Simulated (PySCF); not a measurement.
trans-Ru(CN)2(CO)4, C6N2O4Ru (singlet state).
Geometry (PBE0-D3(BJ)/def2-SVP, Å), atoms numbered from 1 in this order:
```xyz
13
C6N2O4Ru angstrom
Ru     0.002   -0.004    0.002
C     -0.019   -0.023    2.057
N     -0.033   -0.034    3.219
C      0.022    0.013   -2.052
N      0.031    0.024   -3.215
C      1.962   -0.001    0.021
O      3.091    0.002    0.031
C     -1.957   -0.005   -0.020
O     -3.086   -0.006   -0.035
C      0.001    1.956    0.019
O      0.000    3.085    0.028
C      0.006   -1.964   -0.013
O      0.011   -3.093   -0.021
```

Computed, not measured: TDDFT CAM-B3LYP/def2-SVPD, vertical, gas phase, core orbitals frozen in the response, def2 core potentials past Kr (PySCF 2.14.0, density-fitted response routines). Spin–orbit coupling is left out.

Frontier orbitals with the atoms that hold most of them (Löwdin shares over 4%, at most four atoms):

| orbital | ε (eV) | atoms |
| --- | --- | --- |
| HOMO-3 | -10.91 | N5 26%, N3 26%, C4 22%, C2 22% |
| HOMO-2 | -10.87 | N3 30%, N5 30%, C2 14%, C4 13% |
| HOMO-1 | -9.96 | Ru1 29%, N3 20%, N5 20%, C2 14% |
| HOMO | -9.96 | Ru1 29%, N3 20%, N5 20%, C2 14% |
| LUMO | -1.71 | C6 19%, C8 19%, O7 12%, O9 12% |
| LUMO+1 | -1.70 | C10 19%, C12 19%, O11 12%, O13 12% |
| LUMO+2 | -1.63 | C6 12%, C12 12%, C8 12%, C10 12% |

Within 0.005 eV of a neighbour in this list lie HOMO-1/HOMO and LUMO/LUMO+1 (point group found: D4h); within a degenerate set the shares of single atoms can hang on how the components are chosen.

Problem. How does S1 compare with the orbital gap of 8.25 eV?

Solution. S1 is at 5.02 eV (f = 0.0000), 3.23 eV below the gap, made of HOMO-1/HOMO→LUMO/LUMO+1 (≥77%). 

For S1 the Löwdin share of ruthenium is 29% in HOMO and at most 13% in LUMO.

Next come S2 at 5.04 eV (f 0.0000), HOMO-1/HOMO→LUMO/LUMO+1 (≥88%); S3 at 5.15 eV (f 0.017), HOMO-1/HOMO→LUMO+2 (≥93%); S4 at 5.15 eV (f 0.017), HOMO-1/HOMO→LUMO+2 (≥93%); S5 at 5.16 eV (f 0.0000), HOMO-1/HOMO→LUMO/LUMO+1 (≥89%).

Orbitals of the list HOMO-3 to LUMO+2 that lie within 0.01 eV of each other are written together with a slash and their weights summed (≥ marks a lower bound); for degenerate orbitals outside that list single weights are arbitrary.

On one thread of an Arm Neoverse V2 (shared host), this took 9.7 min of wall time (grids of density and orbitals included) and 1.8 GiB of memory at its peak.
